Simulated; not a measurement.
Results of a calculation; reference values are marked as such.
Species: Zn3+. Configuration: [Ne] 3s2 3p5 3d9 4d1 (not the ground configuration). Level of theory: scalar-relativistic Kohn-Sham, PBE, spin-polarised, spherical densities, finite nucleus; open shells are filled with parallel spins first; Fermi nuclear charge, rms radius 3.9283 fm (a radial shooting solver on a logarithmic mesh with Libxc functionals).

Local quantities along the radius. ELF = 1/(1 + alpha^2) is the electron localisation function; alpha = (tau - tau_W)/tau_unif compares the Pauli kinetic energy density with that of the uniform gas (summed over spins). tau is taken from the large components.

```
   r/bohr * ELF (the largest magnitude, 1, reaches the edge; | marks zero)
 0.001911 |                                                      *
 0.002189 |                                                      *
 0.002528 |                                                      *
 0.002897 |                                                      *
 0.003319 |                                                      *
 0.003802 |                                                      *
 0.004391 |                                                      *
 0.005031 |                                                      *
 0.005764 |                                                      *
 0.006604 |                                                      *
 0.007566 |                                                      *
 0.008737 |                                                      *
  0.01001 |                                                      *
  0.01147 |                                                      *
  0.01314 |                                                      *
  0.01517 |                                                      *
  0.01739 |                                                      *
  0.01992 |                                                      *
  0.02282 |                                                      *
  0.02614 |                                                     *
  0.03019 |                                                     *
  0.03459 |                                                   *
  0.03963 |                                                 *
   0.0454 |                                           *
  0.05244 |                                  *
  0.06008 |                        *
  0.06883 |                 *
  0.07885 |               *
  0.09034 |                *
   0.1043 |                       *
   0.1195 |                               *
   0.1369 |                                      *
   0.1569 |                                          *
   0.1812 |                                           *
   0.2076 |                                         *
   0.2378 |                                  *
   0.2725 |                      *
   0.3122 |             *
   0.3605 |            *
   0.4131 |                  *
   0.4732 |                            *
   0.5422 |                                    *
   0.6262 |                                        *
   0.7174 |                                        *
   0.8219 |                                      *
   0.9416 |                                 *
    1.079 |                         *
    1.246 |               *
    1.427 |      *
    1.635 |  *
    1.874 |*
    2.164 |*
    2.479 |  *
     2.84 |   *
    3.254 |   *
    3.728 |   *
    4.305 | *
    4.933 |*
    5.651 *
    6.474 *
    7.477 *
    8.566 *
```

On this mesh the ELF has minima near r = 0.079, 0.36, 1.9 bohr, which separate the shells, and maxima near 0.18 (0.80), 0.72 (0.75).

The run behind this took 0.19 s on one thread of AMD EPYC 7R43. The host was shared, so the time is rough.
